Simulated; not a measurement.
Reaction (ligand exchange at the Al–C bond): `N=[CH][AlH2]` + `N=CS` → `[AlH2]/[N]=C\S` + `C=N`

Isolated molecules relaxed with PBE0-D4/def2-TZVP; ΔE leaves out vibrations. CCSD(T)/CBS is the MP2 limit (def2-TZVPP, def2-QZVPP) plus CCSD(T) − MP2 in def2-TZVPP, frozen cores. This one scheme is used for every species. DFT in def2-TZVPP. B3LYP here is the variant with VWN-RPA as its local correlation; programs differ in this. Each species was taken in one conformer, which may not be the lowest.

Q: Is it downhill or uphill in electronic energy at CCSD(T)/CBS, and by how much? (Best estimate.)

A: Computed: Downhill: ΔE = -1.08 eV.

Q: What do these levels give: r2SCAN-D4, ωB97X-V, ωB97M-V, B3LYP, HF/def2-TZVPP, MP2/def2-TZVPP, SCS-MP2/def2-TZVPP, CCSD/def2-TZVPP, MP2/def2-QZVPP, SCS-MP2/def2-QZVPP, HF/CBS(def2), MP2/CBS(def2)? (Best estimate.)

A: the program gave: r2SCAN-D4 -1.17, ωB97X-V -1.06, ωB97M-V -1.07, B3LYP -1.14, HF/def2-TZVPP -1.13, MP2/def2-TZVPP -1.14, SCS-MP2/def2-TZVPP -1.11, CCSD/def2-TZVPP -1.08, MP2/def2-QZVPP -1.14, SCS-MP2/def2-QZVPP -1.12, HF/CBS(def2) -1.14, MP2/CBS(def2) -1.14 eV.

Largest T1 diagnostic among the species: 0.015.

Wall times of runs on species here (5 to 8 atoms): PBE0-D4/def2-TZVPP single point (4 runs), 0.8 to 3.2 s each; PBE0-D4/def2-TZVP vibrational analysis (3 runs), 11 s to 1.8 min each. They ran on 2 threads of various AMD EPYC and Arm Neoverse processors (where recorded). Some hosts were shared, so the times are rough. The program was a development build.
